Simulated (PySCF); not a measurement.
Isomers of CH5BN2. Isolated molecules, 0 K electronic values unless said otherwise. One relaxed conformer stands for each flexible species; it need not be the lowest. Strings in code marks are SMILES.

The four lowest singlet excitations (Tamm–Dancoff). Level of theory: PBE-D3(BJ)/def2-TZVP // B3LYP-D3(BJ)/def2-TZVP in PySCF. Excitations are Tamm–Dancoff values on a coarser integration grid. The basis has no diffuse functions, so Rydberg states are missing or too high.

```
state  energy (eV)  wavelength (nm)  oscillator strength
-----  -----------  ---------------  -------------------
S1            1.62              764                0.003
S2            3.92              316                0.007
S3            4.19              296                0.070
S4            5.03              246                0.135
```

Question: Name which member gives these states.
A) `C=NBN` (C–N–B–N torsion -91°, N–B–N–H torsion -173°)
B) `B=C(N)N` (N–C–N–H torsion -64°, N–C–N–H torsion -64°)
C) `N=BCN` (N–B–C–N torsion 0°, B–C–N–H torsion -58°)
D) `[H]/N=C\BN` (N–C–B–N torsion -180°, C–B–N–H torsion 0°)

Answer: B, `B=C(N)N` (N–C–N–H torsion -64°, N–C–N–H torsion -64°)
